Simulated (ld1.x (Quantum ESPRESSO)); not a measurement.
PBE PAW dataset for Sb (Z = 51), scalar-relativistic all-electron reference.

ld1.x (Quantum ESPRESSO) 7.5 input, shortened:

```
&input
   title='Sb', zed=51., rel=1, dft='PBE', iswitch=3,
   config='[Kr] 4d10 5s2 5p3'
 /
 &inputp
   pseudotype=3, lpaw=.true., tm=.true., lloc=-1, rcloc=0.85,
   nlcc=.true., new_core_ps=.true., rcore=0.50,
   which_augfun='PSQ', rmatch_augfun_nc=.true.
 /
6
5S  1  0   2.00   0.00  1.45  1.55  0.0
5S  1  0   0.00   4.30  1.45  1.55  0.0
5P  2  1   3.00   0.00  0.75  0.95  0.0
5P  2  1   0.00   0.75  0.75  0.95  0.0
4D  3  2  10.00   0.00  1.30  1.35  0.0
4D  3  2   0.00  -2.10  1.30  1.35  0.0
 &test
   configts(1)='4d10 5s2 5p3'
 /
```

All-electron outer shells of the reference configuration (PBE, scalar-relativistic, ld1.x):

```json
{"shell": "4s", "level (eV)": "-148.83", "outermost node (bohr)": "0.39", "outermost maximum (bohr)": "0.73"}
{"shell": "4p", "level (eV)": "-101.79", "outermost node (bohr)": "0.39", "outermost maximum (bohr)": "0.76"}
{"shell": "4d", "level (eV)": "-33.51", "outermost node (bohr)": "0.38", "outermost maximum (bohr)": "0.84"}
{"shell": "5s", "level (eV)": "-12.83", "outermost node (bohr)": "0.95", "outermost maximum (bohr)": "1.90"}
{"shell": "5p", "level (eV)": "-4.83", "outermost node (bohr)": "1.04", "outermost maximum (bohr)": "2.35"}
```

Problem. Is a potential produced?

Solution. No. ld1.x (Quantum ESPRESSO) 7.5 stopped with "new_paw_hamiltonian: negative rho": the pseudo-density turned negative during the self-consistent test, most likely because a state had been found with a wrong node count and its wave set to zero before. The 5p radius of 0.95 bohr lies inside the outermost node of the all-electron wave at 1.04 bohr. Before that it printed "Warning: n=1, l=0 expected 0 nodes, found 1".

Timing: the run behind this lasted 0.98 s of wall time on one thread (processor not recorded).
